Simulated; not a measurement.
The numbers below are computed, except where a source is named.
All-electron atom: Pt II in [Xe] 4f14 5d9 (the NIST ground configuration). Code: a radial shooting solver on a logarithmic mesh with Libxc functionals. Model: scalar-relativistic Kohn-Sham, TASK exchange with Perdew-Wang LDA correlation, spin-unpolarised, spherical densities, finite nucleus; meta-GGA in the generalised Kohn-Sham scheme; Fermi nuclear charge, rms radius 5.427 fm.

Normalised radial functions P(r) = r R(r), r in bohr:

```
   r/bohr * 4f, o 5p (the largest magnitude, 1.42, reaches the edge; | marks zero, & curves that meet)
0.0008612                             &
0.0009946                             &
 0.001149                             &
 0.001326                             &
 0.001532                             &
 0.001769                             &
 0.002043                             &
  0.00236                             &
 0.002725                             &
 0.003147                             &
 0.003635                             &
 0.004198                             &
 0.004848                             *o
 0.005599                             *o
 0.006414                             *o
 0.007408                             *o
 0.008555                             *o
  0.00988                             * o
  0.01141                             * o
  0.01318                             * o
  0.01522                             *  o
  0.01758                             *  o
   0.0203                             *   o
  0.02344                             *    o
  0.02707                             *    o
  0.03127                             *    o
  0.03611                             *    o
   0.0417                             *    o
  0.04816                             |*   o
  0.05562                             |*  o
  0.06423                             |*o
  0.07418                             o *
  0.08567                           o |  *
  0.09894                        o    |   *
   0.1143                      o      |     *
    0.132                     o       |       *
   0.1524                      o      |          *
    0.176                        o    |             *
   0.2033                           o |                *
   0.2348                             |  o                 *
   0.2711                             |      o                *
   0.3131                             |          o              *
   0.3616                             |          o               *
   0.4176                             |        o                 *
   0.4823                             |   o                     *
    0.557                          o  |                      *
   0.6381                   o         |                   *
    0.737             o               |               *
   0.8511         o                   |            *
   0.9829        o                    |        *
    1.135         o                   |     *
    1.311            o                |   *
    1.514                o            | *
    1.749                    o        |*
    2.019                       o     |*
    2.332                          o  *
    2.693                           o *
    3.111                            o*
    3.592                             &
    4.149                             &
    4.791                             &
    5.533                             &
```

4f: eigenvalue -79.068 eV, 0 radial nodes, <r> = 0.516 bohr, 90 % of the charge inside 0.833 bohr. 5p: eigenvalue -66.664 eV, 3 radial nodes at r = 0.0739, 0.214, 0.526 bohr, <r> = 1.11 bohr, 90 % of the charge inside 1.62 bohr.

Run time: the calculation behind this took 0.16 s of wall time on one thread (processor not recorded).
